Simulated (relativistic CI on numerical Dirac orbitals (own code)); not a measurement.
Calculated levels, Tl XVI

Calculated at this level of theory: Dirac-Coulomb-Breit CI, orbitals from a KLI potential per configuration, model QED, unscaled Slater integrals (own radial code, finite nucleus).

Configuration list (outside the closed core [Kr] 4d10): 4f14 5s2 5p4, 4f14 5s 5p5, 4f14 5s2 5p3 5d, 4f14 5p6, 4f13 5s2 5p5, 4f14 5s 5p4 5d, 4f14 5s2 5p3 5f, 4f14 5s2 5p3 5g, 4f14 5s 5p4 5f, 4f14 5s2 5p3 6s, 4f13 5s2 5p4 5d, 4f14 5p5 5d, 4f14 5s2 5p3 6p, 4f14 5s 5p3 5d2, 4f14 5s 5p4 5g, 4f14 5s2 5p2 5d 5f, 4f14 5p5 6s, 4f14 5s2 5p3 6d, 4f14 5s 5p4 6s, 4f13 5s2 5p4 6s, 4f14 5s 5p3 5d 6s, 4f14 5s2 5p2 5d2, 4f14 5s2 5p 5d3, 4f14 5s 5p2 5d3, 4f14 5s2 5p 5d2 5f, 4f14 5s2 5p 5d2 5g, 4f14 5p4 5d2, 4f14 5p3 5d3, 4f13 5p5 5d2, 4f14 5p3 5d2 5f, 4f14 5p3 5d2 5g, 4f14 5s2 5p2 5d 6s, 4f14 5s2 5p 5d2 6s, 4f14 5s 5p2 5d2 6s, 4f14 5s2 5p 5d 5f 6s, 4f14 5s2 5p 5d 5g 6s, 4f14 5s2 5p2 6s2, 4f14 5s2 5p 5d 6s2, 4f14 5s 5p2 5d 6s2, 4f14 5s2 5p 5f 6s2, 4f14 5s2 5p 5g 6s2, 4f14 5p5 5f, 4f13 5p6 5f. Double excitations out of closed p, d and f shells are left out; levels of such configurations are missing from the list, as are those of other unlisted configurations, and high levels can miss mixing partners. Some configurations lack a partner that the ground configuration has and come out too high, among them 4f13 5s2 5p4 5d, 4f13 5s2 5p4 6s, 4f14 5s 5p4 5f, 4f14 5s2 5p3 6p, 4f14 5s 5p4 5g.

The lowest level is 4f14 5s2 5p4 3P_2, with 71 % of that term; Hund's rules for 4f14 5s2 5p4 give 3P with J = 2, in agreement.

| No. | Configuration | Term | J | E (cm⁻¹) | % | Next component (%) | jj configuration (%) |
| --- | --- | --- | --- | --- | --- | --- | --- |
| 1 | 4f14 5s2 5p4 | 3P | 2 | 0 | 71 | 28 1D | 5p3/2^2 (98) |
| 2 | 4f14 5s2 5p4 | 1S | 0 | 33933 | 58 | 41 3P | 5p3/2^2 (98) |
| 3 | 4f14 5s2 5p4 | 3P | 1 | 195391 | 98 | 1 4f14 5s 5p4 5d 3P | 5p1/2 5p3/2^3 (98) |
| 4 | 4f14 5s2 5p4 | 1D | 2 | 213123 | 71 | 28 3P | 5p1/2 5p3/2^3 (98) |
| 5 | 4f14 5s2 5p4 | 3P | 0 | 423598 | 58 | 40 1S | 5p3/2^4 (97) |
| 6 | 4f14 5s 5p5 | 3P° | 2 | 523495 | 42 | 17 4f14 5s2 5p3 5d 3P° | 5p3/2 5d3/2 (46) |
| 7 | 4f14 5s2 5p3 5d | 5D° | 1 | 531577 | 24 | 23 3P° | 5p3/2 5d3/2 (78) |
| 8 | 4f14 5s2 5p3 5d | 3F° | 2 | 539201 | 25 | 24 3D° | 5p3/2 5d3/2 (48) |
| 9 | 4f14 5s2 5p3 5d | 3P° | 0 | 541609 | 51 | 36 5D° | 5p3/2 5d3/2 (96) |
| 10 | 4f14 5s2 5p3 5d | 3F° | 3 | 543542 | 28 | 24 5D° | 5p3/2 5d3/2 (85) |
| 11 | 4f14 5s2 5p3 5d | 3F° | 4 | 571544 | 44 | 35 5D° | 5p3/2 5d5/2 (96) |
| 12 | 4f14 5s 5p5 | 3P° | 1 | 599810 | 28 | 22 1P° | 5s 5p3/2^3 (48) |
| 13 | 4f14 5s2 5p3 5d | 3D° | 2 | 606980 | 29 | 24 5D° | 5p3/2 5d5/2 (60) |
| 14 | 4f13 5s2 5p5 | 3F | 4 | 609747 | 78 | 14 1G | 4f7/2^7 5p3/2^3 (98) |
| 15 | 4f13 5s2 5p5 | 1F | 3 | 611809 | 52 | 33 3D | 4f7/2^7 5p3/2^3 (99) |
| 16 | 4f13 5s2 5p5 | 3G | 5 | 617739 | 100 |  | 4f7/2^7 5p3/2^3 (100) |
| 17 | 4f14 5s2 5p3 5d | 3D° | 3 | 619854 | 26 | 20 1F° | 5p3/2 5d5/2 (76) |
| 18 | 4f13 5s2 5p5 | 1D | 2 | 632654 | 57 | 34 3D | 4f7/2^7 5p3/2^3 (99) |
| 19 | 4f13 5s2 5p5 | 3F | 3 | 643687 | 57 | 19 3G | 4f5/2^5 4f7/2^8 5p3/2^3 (99) |
| 20 | 4f14 5s2 5p3 5d | 3D° | 1 | 644097 | 55 | 14 3P° | 5p3/2 5d5/2 (65) |
| 21 | 4f13 5s2 5p5 | 3F | 2 | 652274 | 53 | 42 3D | 4f5/2^5 4f7/2^8 5p3/2^3 (99) |
| 22 | 4f13 5s2 5p5 | 3G | 4 | 660610 | 52 | 48 1G | 4f5/2^5 4f7/2^8 5p3/2^3 (98) |
| 23 | 4f13 5s2 5p5 | 3D | 1 | 664139 | 100 |  | 4f5/2^5 4f7/2^8 5p3/2^3 (100) |
| 24 | 4f14 5s2 5p3 5d | 3P° | 0 | 704612 | 29 | 29 5D° | 5p1/2 5p3/2^2 5d3/2 (70) |
| 25 | 4f14 5s2 5p3 5d | 3D° | 1 | 710602 | 41 | 31 5D° | 5p1/2 5p3/2^2 5d3/2 (87) |
| 26 | 4f14 5s2 5p3 5d | 3F° | 2 | 713765 | 44 | 27 3D° | 5p1/2 5p3/2^2 5d3/2 (95) |
| 27 | 4f14 5s2 5p3 5d | 3F° | 3 | 725574 | 44 | 22 3G° | 5p1/2 5p3/2^2 5d3/2 (87) |
| 28 | 4f14 5s2 5p3 5d | 1S° | 0 | 733347 | 40 | 35 4f14 5s 5p5 3P° | 5p1/2 5p3/2^2 5d5/2 (45) |
| 29 | 4f14 5s2 5p3 5d | 3G° | 4 | 743479 | 62 | 16 3F° | 5p1/2 5p3/2^2 5d3/2 (85) |
| 30 | 4f14 5s2 5p3 5d | 3D° | 1 | 744516 | 36 | 20 1P° | 5p1/2 5p3/2^2 5d5/2 (63) |
| 31 | 4f14 5s2 5p3 5d | 3D° | 3 | 746177 | 63 | 23 5D° | 5p1/2 5p3/2^2 5d5/2 (94) |
| 32 | 4f14 5s2 5p3 5d | 5D° | 4 | 750374 | 41 | 28 1G° | 5p1/2 5p3/2^2 5d5/2 (88) |
| 33 | 4f14 5s2 5p3 5d | 3F° | 2 | 764146 | 55 | 27 1D° | 5p1/2 5p3/2^2 5d3/2 (87) |
| 34 | 4f14 5s2 5p3 5d | 3F° | 4 | 770389 | 61 | 34 1G° | 5p1/2 5p3/2^2 5d5/2 (93) |
| 35 | 4f14 5s2 5p3 5d | 3G° | 5 | 776280 | 98 | 1 4f14 5s 5p3 5d2 3G° | 5p1/2 5p3/2^2 5d5/2 (98) |
| 36 | 4f14 5s2 5p3 5d | 3S° | 1 | 792924 | 42 | 13 4f14 5s 5p5 1P° | 5p1/2 5p3/2^2 5d3/2 (60) |
| 37 | 4f14 5s2 5p3 5d | 3P° | 2 | 796242 | 46 | 17 1D° | 5p1/2 5p3/2^2 5d3/2 (70) |
| 38 | 4f14 5s2 5p3 5d | 3D° | 3 | 798731 | 59 | 14 3F° | 5p1/2 5p3/2^2 5d3/2 (79) |
| 39 | 4f14 5s2 5p3 5d | 3D° | 2 | 806378 | 51 | 31 3P° | 5p1/2 5p3/2^2 5d5/2 (91) |
| 40 | 4f14 5s2 5p3 5d | 1F° | 3 | 818225 | 35 | 32 3F° | 5p1/2 5p3/2^2 5d5/2 (97) |
| 41 | 4f14 5s2 5p3 5d | 3P° | 0 | 818819 | 34 | 26 4f14 5s 5p5 3P° | 5p1/2 5p3/2^2 5d5/2 (50) |
| 42 | 4f14 5s2 5p3 5d | 3P° | 1 | 820071 | 33 | 24 1P° | 5p1/2 5p3/2^2 5d5/2 (42) |
| 43 | 4f13 5s2 5p5 | 3D | 3 | 827793 | 60 | 26 3F | 4f7/2^7 5p1/2 5p3/2^4 (100) |
| 44 | 4f14 5s2 5p3 5d | 3D° | 2 | 830447 | 39 | 29 3F° | 5p1/2 5p3/2^2 5d5/2 (78) |
| 45 | 4f13 5s2 5p5 | 3G | 4 | 830607 | 40 | 38 1G | 4f7/2^7 5p1/2 5p3/2^4 (100) |
| 46 | 4f14 5s2 5p3 5d | 3D° | 1 | 843757 | 35 | 25 3P° | 5p1/2 5p3/2^2 5d3/2 (67) |
| 47 | 4f14 5s2 5p3 5d | 1F° | 3 | 846102 | 45 | 24 3F° | 5p1/2 5p3/2^2 5d5/2 (71) |
| 48 | 4f13 5s2 5p5 | 3G | 3 | 860272 | 76 | 17 1F | 4f5/2^5 4f7/2^8 5p1/2 5p3/2^4 (100) |
| 49 | 4f14 5s2 5p3 5d | 3S° | 1 | 864498 | 31 | 25 1P° | 5p1/2 5p3/2^2 5d5/2 (49) |
| 50 | 4f14 5s2 5p3 5d | 1D° | 2 | 865677 | 40 | 27 3P° | 5p1/2 5p3/2^2 5d5/2 (83) |
| 51 | 4f13 5s2 5p5 | 1D | 2 | 869704 | 39 | 37 3F | 4f5/2^5 4f7/2^8 5p1/2 5p3/2^4 (99) |
| 52 | 4f14 5s2 5p3 5d | 3F° | 4 | 979918 | 55 | 15 5D° | 5p3/2^3 5d5/2 (97) |
| 53 | 4f14 5s2 5p3 5d | 3P° | 0 | 984007 | 72 | 11 4f14 5s 5p5 3P° | 5p3/2^3 5d3/2 (82) |
| 54 | 4f14 5s2 5p3 5d | 3P° | 2 | 986564 | 38 | 27 3D° | 5p3/2^3 5d5/2 (93) |
| 55 | 4f14 5s2 5p3 5d | 3P° | 1 | 989580 | 37 | 22 3D° | 5p3/2^3 5d3/2 (76) |
| 56 | 4f14 5s2 5p3 5d | 1F° | 3 | 1003822 | 35 | 29 3D° | 5p3/2^3 5d3/2 (67) |
| 57 | 4f14 5s2 5p3 5d | 3D° | 2 | 1005342 | 41 | 32 1D° | 5p3/2^3 5d3/2 (86) |
| 58 | 4f14 5s2 5p3 5d | 3D° | 3 | 1009104 | 41 | 38 1F° | 5p3/2^3 5d5/2 (76) |
| 59 | 4f14 5s 5p4 5d | 5D | 2 | 1050286 | 42 | 19 5P | 5s 5p3/2^2 5d3/2 (83) |
| 60 | 4f14 5s 5p4 5d | 5D | 3 | 1052570 | 48 | 13 5F | 5s 5p3/2^2 5d3/2 (69) |
| 61 | 4f14 5s2 5p3 6s | 3P° | 2 | 1055484 | 43 | 32 5S° | 5p3/2 6s (97) |
| 62 | 4f14 5s 5p4 5d | 5P | 1 | 1055941 | 31 | 28 5D | 5s 5p3/2^2 5d3/2 (81) |
| 63 | 4f14 5s 5p4 5d | 5D | 4 | 1063744 | 37 | 31 5F | 5s 5p3/2^2 5d3/2 (49) |
| 64 | 4f14 5s2 5p3 6s | 1P° | 1 | 1064009 | 28 | 28 3S° | 5p3/2 6s (98) |
| 65 | 4f14 5s2 5p2 5d2 | 3F | 2 | 1071045 | 27 | 20 5G | 5p1/2^2 5d3/2^2 (76) |
| 66 | 4f14 5s 5p4 5d | 3P | 0 | 1074531 | 38 | 22 4f14 5s2 5p2 5d2 3P | 5s 5p3/2^2 5d3/2 (35) |
| 67 | 4f14 5s2 5p3 5d | 1P° | 1 | 1089790 | 41 | 38 3D° | 5p3/2^3 5d5/2 (83) |
| 68 | 4f14 5p6 | 1S | 0 | 1093068 | 32 | 32 4f14 5s 5p4 5d 1S | 5s 5p3/2^2 5d5/2 (44) |
| 69 | 4f14 5s 5p4 5d | 5F | 5 | 1093430 | 72 | 20 3G | 5s 5p3/2^2 5d5/2 (91) |
| 70 | 4f14 5s 5p4 5d | 3F | 4 | 1095041 | 49 | 17 5D | 5s 5p3/2^2 5d5/2 (49) |

Energies count from the lowest computed level; ° marks odd parity. Filled j subshells are mostly left out of the jj labels.

The mean weight of the leading LS term, summed over parents, in these 70 levels is 48 %, and that of the leading jj configuration (from the same eigenvectors) 81 %, so jj coupling describes them better and the LS labels are nominal.

At this charge transitions that keep the count of f electrons are usually good to a few per cent. Levels and lines within the n = 5 or 6 shells can be off by up to 10 % or somewhat more, and those that change n by about 2 %, since core polarisation is missing. Levels that differ in their count of f electrons can be misplaced by several ten thousand cm⁻¹, since the correlation energy of f electrons is missing or only estimated; rates across such gaps can be off by orders of magnitude.

LS names give the leading component of a level, which can be under half, so a name can repeat, a term be missing and a line seem to break the LS rules.

Timing: the calculation behind this took 13 s of wall time on one thread of Intel Xeon Platinum 8375C (Ice Lake). The host was shared, so the time is rough.
